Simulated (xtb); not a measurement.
xtb input:

```bash
xtb mol.xyz --gfnff --opt tight --chrg -1 --uhf 0
```
mol.xyz:
```
3

Cl    -0.00000000    -0.00000000    -1.57411817
H      0.00000000     0.00000000     0.00000000
Cl     0.00000000     0.00000000     1.57411817
```

### Question
Predict the final energy.

### Answer
-1.16812 Eh (GFN-FF).

It need not be the lowest isomer of its formula.
